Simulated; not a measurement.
`CC(C)CB(Cl)Cl` + H₂ → `CB(Cl)Cl` + `CCC` at 700 K and 1 bar (hydrogenolysis of a C–C bond).

Gas-phase electronic energies from the program, PBE0-D4/def2-TZVP geometries. CBS: MP2 limit from def2 TZ/QZ plus the TZ coupled-cluster correction, frozen cores. This one scheme is used for every species. One conformer a species, not always the lowest.

```
        species  CCSD(T)/CBS energy (Eh)  H − E (kJ/mol)  S (J/(mol·K))
`CC(C)CB(Cl)Cl`              -1102.08625           442.2          561.0
             H₂                 -1.17544            46.8          155.3
     `CB(Cl)Cl`               -984.30310           168.0          399.9
          `CCC`               -118.98051           329.4          356.3
```

H − E and S are ideal-gas, rigid-rotor, harmonic terms from PBE0-D4/def2-TZVP, for one conformer and one mirror image of each species. For small species the MP2-based limit differs from directly extrapolated CCSD(T) by up to some mEh (0.8 for H₂); such offsets cancel only in part. 1 Eh = 2625.50 kJ/mol, R = 8.31446 J/(mol·K).

Question: By hand: ΔE, ΔH, ΔS and ΔG.

Answer: ΔE = (-984.30310) + (-118.98051) − (-1102.08625) − (-1.17544) = -0.02192 Eh = -57.6 kJ/mol. Δ(H − E) = 168.0 + 329.4 − 442.2 − 46.8 = 8.4, so ΔH = -49.2 kJ/mol. ΔS = 399.9 + 356.3 − 561.0 − 155.3 = 39.9 J/(mol·K). ΔG = -49.2 − 700 × (39.9)/1000 = -77.1 kJ/mol.

Question: By hand: the equilibrium constant, and the temperature at which ΔG would vanish if ΔH and ΔS stayed fixed.

Answer: log₁₀ K = −ΔG/(RT ln 10) = 5.8. ΔH and −TΔS have one sign here, so there is no such temperature.

TΔS isn't small against ΔH here. A doubt of 5 kJ/mol in ΔE shifts log₁₀ K by 0.4 here. Other conformers and mirror images would add mixing entropy, several J/(mol·K) or more a flexible species. Modes under 60 cm⁻¹, often nearly free rotors, make the harmonic entropy too high. These are equilibria of isolated gas molecules and say nothing of rates. Largest T1 diagnostic: 0.011 (customary marks: 0.02 for closed shells, 0.045 for open ones).

Wall times of runs on species here (2 to 16 atoms): PBE0-D4/def2-TZVP relaxation (4 runs), 0.15 to 51 s each on 2 to 4 threads, plus one NVIDIA H100 GPU for one of the runs; PBE0-D4/def2-TZVP vibrational analysis (4 runs), 0.15 s to 2.6 min each on 2 to 4 threads, plus one NVIDIA H100 GPU for one of the runs. They ran on AMD EPYC 7R13 or Arm Neoverse V1 (where recorded). Some hosts and some GPUs were shared with other jobs. The program was a development build.
